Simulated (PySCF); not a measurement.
A PySCF script (with the pyscf-properties extension) for the NMR shieldings of `CCC[O][Al]([CH3])[Br]`, C4H10AlBrO, on a GFN2-xTB geometry:

```python
import basis_set_exchange as bse
import numpy as np
from pyscf import gto, dft
from pyscf.prop import nmr

atoms = """
C    -3.095917    0.509813    0.173476
C    -1.595626    0.765417    0.153316
C    -0.804113   -0.478880    0.549491
O     0.571624   -0.237630    0.485213
Al    2.140415    0.227910    0.340462
C     3.623842   -1.078599    0.186274
Br    2.543747    2.457129    0.316803
H    -3.635118    1.410413   -0.108078
H    -3.420754    0.211453    1.167742
H    -3.358006   -0.281318   -0.525612
H    -1.279423    1.071069   -0.847471
H    -1.340917    1.574002    0.842752
H    -1.045502   -1.309535   -0.124952
H    -1.060376   -0.777461    1.573028
H     3.616445   -1.788257    1.016690
H     4.601585   -0.593178    0.167790
H     3.531095   -1.670320   -0.727373
"""
names = dict.fromkeys(["C", "O", "Al", "Br", "H"], "pcSseg-1")
basis = {el: gto.basis.parse(bse.get_basis(n, elements=[el], fmt="nwchem")) for el, n in names.items()}
mol = gto.M(atom=atoms, basis=basis, charge=0, verbose=0)
mf = dft.RKS(mol, xc="PBE0")
mf.grids.level = 2
mf.grids.alignment = dft.numint.BLKSIZE   # the property module wants whole blocks of grid points
mf.conv_tol = 1e-9
mf.kernel()

calc = nmr.RKS(mf)   # GIAO
C = mf.mo_coeff
Co = C[:, mf.mo_occ > 0]
resp = mf.gen_response(singlet=True, hermi=2)
def vind(x):   # induced exchange potential for any number of trial vectors
    d = np.einsum("pi,xij,qj->xpq", C, 2 * x.reshape(-1, C.shape[1], Co.shape[1]), Co, optimize=True)
    return np.einsum("xpq,pi,qj->xij", resp(d - d.transpose(0, 2, 1)), C, Co, optimize=True).ravel()
mo1, _ = nmr.rhf.solve_mo1(calc, with_cphf=vind)
sigma = calc.kernel(mo1)
for i, s in enumerate(sigma):   # ppm
    w = np.linalg.eigvalsh((s + s.T) / 2)
    print("%2d %-2s iso %8.1f  s11 %8.1f  s22 %8.1f  s33 %8.1f" % (i, mol.atom_pure_symbol(i), w.mean(), *w))
```

**Question.** What does it print?

**Answer.** 
```
 0 C  iso    175.8  s11    168.5  s22    169.8  s33    189.1
 1 C  iso    154.0  s11    134.9  s22    157.2  s33    170.0
 2 C  iso    113.2  s11     79.7  s22     99.4  s33    160.7
 3 O  iso    251.0  s11    225.1  s22    258.1  s33    269.7
 4 Al iso    423.6  s11    378.2  s22    394.3  s33    498.5
 5 C  iso    195.4  s11    186.0  s22    199.0  s33    201.3
 6 Br iso   2638.8  s11   2395.1  s22   2526.7  s33   2994.6
 7 H  iso     30.5  s11     25.8  s22     28.0  s33     37.7
 8 H  iso     31.0  s11     26.4  s22     29.0  s33     37.4
 9 H  iso     31.0  s11     26.4  s22     29.0  s33     37.4
10 H  iso     30.0  s11     25.4  s22     30.8  s33     33.6
11 H  iso     29.7  s11     24.8  s22     30.4  s33     33.8
12 H  iso     27.4  s11     21.9  s22     28.1  s33     32.3
13 H  iso     27.4  s11     22.1  s22     27.9  s33     32.2
14 H  iso     31.7  s11     27.0  s22     28.7  s33     39.5
15 H  iso     31.9  s11     26.5  s22     30.1  s33     39.0
16 H  iso     31.7  s11     27.1  s22     28.8  s33     39.2
```

These numbers come from an equivalent density-fitted implementation of the same equations, which agrees with the script to about 0.01 ppm for H and up to a few tenths of a ppm for heavy atoms, so last digits may differ.

Relativistic effects, spin–orbit coupling among them, are left out; they matter for Br and for the light atoms bonded to it.

Size and cost of the density-fitted run: 200 basis functions, 64 s wall time on 1 thread of an Arm Neoverse N1, shared host; peak memory 0.93 GiB.
